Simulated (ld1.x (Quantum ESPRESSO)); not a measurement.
# Building the ultrasoft potential for neodymium (PBE, scalar-relativistic).

| Item | Value |
| --- | --- |
| Element | Nd |
| Generator | ld1.x (Quantum ESPRESSO) 7.5 |
| Type | ultrasoft |
| Functional | PBE |
| Relativity | scalar-relativistic |
| Frozen core | [Kr] 4d10 5s2 |
| Valence charge | 12 |
| Reference configuration | 4f3 5p6 5d0 6s0 6p0 (charge +3) |
| Partial waves | 6s (bound, empty): rcut 2.70, rcutus 3.45 bohr; 6s channel at -1.25 Ry: rcut 2.70, rcutus 3.45 bohr; 5p (bound): rcut 2.05, rcutus 2.35 bohr; 6p (bound, empty): rcut 2.05, rcutus 2.35 bohr; 5d (bound, empty): rcut 2.15, rcutus 2.35 bohr; 5d channel at 2.5 Ry: rcut 2.15, rcutus 2.35 bohr; 4f (bound): rcut 1.35, rcutus 1.75 bohr; 4f channel at 0.1 Ry: rcut 1.35, rcutus 1.75 bohr |
| Local potential | all-electron potential smoothed inside 2.00 bohr (lloc = -2) |
| Core correction | none |
| Augmentation charge | PSQ, inside the norm-conserving radii |

All-electron outer shells of the reference configuration (PBE, scalar-relativistic, ld1.x):

```tsv
shell	level (eV)	outermost node (bohr)	outermost maximum (bohr)
4d	-147.16	0.29	0.62
5s	-67.44	0.72	1.31
5p	-48.05	0.77	1.46
4f	-30.78	–	0.65
5d	-24.12	0.87	1.93
6s	-21.33	1.69	3.06
6p	-16.48	1.94	3.55
```

Question: Does the potential have ghost states?

Answer: Ghost state, extra bound levels that the all-electron valence spectrum of the same l lacks: s at -43.4 eV (p, d not tested). A true bound ghost makes a file unfit for plane-wave use.

Question: Is the overlap operator S = 1 + Σ q|β⟩⟨β| positive definite (Bessel basis up to 400 Ry)?

Answer: No: its lowest eigenvalue is -98.520, in the d channel, so the generalised eigenproblem breaks down once the basis is large enough.

Test run stopped at test 2 of 7 (negative rho), 1 before it not solved. Not counted: 4f4 5p6 5d0 6s2 6p0 (solver errors, printed error -932 eV).

Its overlap operator is not positive definite in a basis up to 400 Ry (lowest eigenvalue p -0.12, d -98.52), so the file is unfit for use: the generalised eigenproblem breaks down once the basis is large enough, and its test numbers describe a broken file.

Cost: the calculation behind this took 2.2 s on one thread (processor not recorded).
